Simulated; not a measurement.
Program: an electronic-structure code.

input.yaml

```yaml
crystal:
  periodic: [false, false, false]
  atoms:
    - { symbol: Ga, position_ang: [0.042302, 0.011649, 0.023805] }
    - { symbol: C, position_ang: [-0.012816, 0.059822, 2.006313] }
    - { symbol: H, position_ang: [-0.745024, -0.677555, 2.396523] }
    - { symbol: H, position_ang: [0.973919, -0.129773, 2.472951] }
    - { symbol: H, position_ang: [-0.366633, 1.060462, 2.337612] }
    - { symbol: C, position_ang: [1.732498, -0.07809, -1.011211] }
    - { symbol: H, position_ang: [1.762243, -1.024877, -1.592005] }
    - { symbol: H, position_ang: [1.77324, 0.746222, -1.753828] }
    - { symbol: H, position_ang: [2.637125, -0.030221, -0.373895] }
    - { symbol: H, position_ang: [0.192302, 0.111649, 0.023805] }
basis:
  gaussian: { orbitals: def2-SVP }
hamiltonian:
  xc: pbe
md:
  timestep: 1.0
  n_steps: 25
  ensemble: nvt_langevin
  temperature: 200.0
  initial_velocities: maxwell_boltzmann
  seed: 822530
  friction: 0.005
```

Command:

```bash
$ dft run input.yaml --threads 1 --pin off --max-ram 2048MiB --backend cpu --events-out ev --progress --plain --runs-dir out
```

Task: What happens when this is run, and what is wrong with the input?

Result: The last atom was typed 0.18 Å from the first. The program accepted the input, but its numbers aren't properties of this system. The calculation hadn't finished when its time ran out.

```
md step     0: t =     0.00 fs  T =   180.0 K  F+E_penalty+E_count = -53699.17966248 eV  E_kin = 0.232668 eV  (35 SCF iters)
md step     1: t =     1.00 fs  T = 73319419.8 K  F+E_penalty+E_count = -54540.61266468 eV  E_kin = 94772.681302 eV  (56 SCF iters)
md step     2: t =     2.00 fs  T = 72584284.7 K  F+E_penalty+E_count = -54538.81364686 eV  E_kin = 93822.445645 eV  (48 SCF iters)
md step     3: t =     3.00 fs  T = 71866954.8 K  F+E_penalty+E_count = -54538.23608499 eV  E_kin = 92895.225024 eV  (57 SCF iters)
md step     4: t =     4.00 fs  T = 71158099.6 K  F+E_penalty+E_count = -54537.33425640 eV  E_kin = 91978.958754 eV  (41 SCF iters)
md step     5: t =     5.00 fs  T = 70453971.0 K  F+E_penalty+E_count = -54536.71423586 eV  E_kin = 91068.802130 eV  (67 SCF iters)
md step     6: t =     6.00 fs  T = 69752492.0 K  F+E_penalty+E_count = -54536.39932178 eV  E_kin = 90162.070376 eV  (76 SCF iters)
md step     7: t =     7.00 fs  T = 69060403.0 K  F+E_penalty+E_count = -54536.27700013 eV  E_kin = 89267.476163 eV  (81 SCF iters)
md step     8: t =     8.00 fs  T = 68373228.1 K  F+E_penalty+E_count = -54536.26277300 eV  E_kin = 88379.233949 eV  (82 SCF iters)
md step     9: t =     9.00 fs  T = 67696583.4 K  F+E_penalty+E_count = -54536.31592622 eV  E_kin = 87504.602948 eV  (81 SCF iters)
md step    10: t =    10.00 fs  T = 67024741.4 K  F+E_penalty+E_count = -54536.40038117 eV  E_kin = 86636.179990 eV  (74 SCF iters)
md step    11: t =    11.00 fs  T = 66360998.2 K  F+E_penalty+E_count = -54536.46939134 eV  E_kin = 85778.225528 eV  (866 SCF iters)
md step    12: t =    12.00 fs  T = 65704571.0 K  F+E_penalty+E_count = -54536.49453285 eV  E_kin = 84929.727771 eV  (277 SCF iters)
Error: SIGTERM received: run cancelled behind 450 evaluations of the mean field
```

Timing: the PBE/def2-SVP dynamics run behind this (10 atoms in its input) was stopped at its time limit after 90 s of wall time on one thread of Arm Neoverse V2, with a peak memory of 0.19 GiB. The host was shared with other jobs. The program was a development build.
